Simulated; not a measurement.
The aim was a calculation of C₂H₉BS, charge -1, doublet, at the geometry of the source list (a state made from the parent by changing its charge; the spin is typed, not shown lowest) (a gas-phase anion, which may not be bound at this level) with CCSD/STO-3G.

The program was given this input:
Input:
```yaml
crystal:
  periodic: [false, false, false]
  atoms:
    - {symbol: B, position: [1.34730000, 0.34640000, 1.03610000]}
    - {symbol: H, position_ang: [1.99600000, -0.59890000, 1.33940000]}
    - {symbol: H, position_ang: [1.67340000, 0.85920000, 0.01360000]}
    - {symbol: H, position_ang: [1.16240000, 1.10420000, 1.92870000]}
    - {symbol: C, position_ang: [-0.10590000, -1.39340000, -0.81770000]}
    - {symbol: S, position_ang: [-0.43980000, -0.40620000, 0.67400000]}
    - {symbol: C, position_ang: [-1.26640000, 1.00750000, -0.12020000]}
    - {symbol: H, position_ang: [0.46300000, -0.79850000, -1.52590000]}
    - {symbol: H, position_ang: [-1.04480000, -1.72520000, -1.24930000]}
    - {symbol: H, position_ang: [0.48310000, -2.24900000, -0.50420000]}
    - {symbol: H, position_ang: [-0.61780000, 1.42270000, -0.88580000]}
    - {symbol: H, position_ang: [-1.43840000, 1.74880000, 0.65330000]}
    - {symbol: H, position_ang: [-2.21200000, 0.68250000, -0.54200000]}
basis:
  gaussian:
    orbitals: STO-3G
total_charge: -1
magnetization: {spin_polarized: true, initial_magnetization: 1}
correlation: {method: ccsd}
```

The log (banner, timings and long lists left out):

```
Error: invalid value for `crystal.atoms`: an atom of a molecule in open space has symbol and position_ang alone
```

Task: What went wrong, and how is it mended?

Result: position was typed without its unit. The program stops before any SCF cycle: `Error: invalid value for 'crystal.atoms': an atom of a molecule in open space has symbol and position_ang alone`. Mend: position_ang.
```diff
   atoms:
-    - {symbol: B, position: [1.34730000, 0.34640000, 1.03610000]}
+    - {symbol: B, position_ang: [1.34730000, 0.34640000, 1.03610000]}
```
The mended run converges to -497.50905 Eh (frozen core) for this BH₃·S(CH₃)₂ anion. Its UHF reference is a saddle point in the orbital rotations, taken because it gave the lowest CCSD energy of the solutions tried; the lowest stable UHF solution gives a CCSD energy of -497.50883 Eh.
